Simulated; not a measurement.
Reactions of BH5OSiZn (`O[SiH2][BH][ZnH]`).

Program: an electronic-structure code. Geometries: PBE0-D4/def2-TZVP. ΔE: electronic, gas phase. CBS: MP2 limit from def2 TZ/QZ plus the TZ coupled-cluster correction, frozen cores. This one scheme is used for every species, atoms too. Functionals use def2-TZVPP. B3LYP here is the variant with VWN-RPA as its local correlation; programs differ in this. No spin–orbit coupling; open shells (•) take unrestricted orbitals. Spin–orbit coupling would lower the free atoms: a little for B, O, Si. For Ge outer-core shells are correlated without core-valence functions, so the limit isn't a true one: a few kJ/mol of doubt a bond, and 10 to 20 or more in all where bonds break to atoms. Scalar relativity is left out up to krypton. Each species was taken in one conformer, which may not be the lowest.

| reaction | CCSD(T)/CBS(def2) (kcal/mol) |
| --- | --- |
| `O[SiH2][BH][ZnH]` + CH₃NH₂ → `N[CH2][ZnH]` + `B[SiH2]O` | ? |
| `O[SiH2][BH][ZnH]` + `CNC` → `C[N](C)[ZnH]` + `B[SiH2]O` | -3.6 |
| `O[SiH2][BH][ZnH]` + `N=CO` → `O/C=[N]/[ZnH]` + `B[SiH2]O` | -7.7 |
| `O[SiH2][BH][ZnH]` + `[OH][GeH3]` → `[ZnH][O][GeH3]` + `B[SiH2]O` | -16.8 |
| `O[SiH2][BH][ZnH]` + CH₃OH → `CO[BH][ZnH]` + `O[SiH3]` | -36.2 |
| `O[SiH2][BH][ZnH]` + CH₄ → `CB[SiH2]O` + `[ZnH2]` | -0.2 |
| `O[SiH2][BH][ZnH]` → B• + 5 H• + O• + Si• + Zn (atom) | 615.9 |
| `O[SiH2][BH][ZnH]` + CH₄ → `C[BH][ZnH]` + `O[SiH3]` | ? |

Fill in the missing values. (Best estimate.)

Computed: `O[SiH2][BH][ZnH]` + CH₃NH₂ → `N[CH2][ZnH]` + `B[SiH2]O`: +7.8 kcal/mol; `O[SiH2][BH][ZnH]` + CH₄ → `C[BH][ZnH]` + `O[SiH3]`: +0.2 kcal/mol.

Largest T1 diagnostic: 0.017, for Zn (atom).

Wall times of runs on species here (3 to 11 atoms): PBE0-D4/def2-TZVPP single point (17 runs), 0.25 to 3.3 s each; CCSD(T)/def2-TZVPP single point (9 runs), 0.55 s to 6.2 min each; PBE0-D4/def2-TZVP relaxation (17 runs), 0.85 to 45 s each; PBE0-D4/def2-TZVP vibrational analysis (16 runs), 1.7 s to 2.7 min each. They ran on 2 to 4 threads of various Arm Neoverse and Intel Xeon processors (where recorded). Some hosts were shared, and the program was a development build.
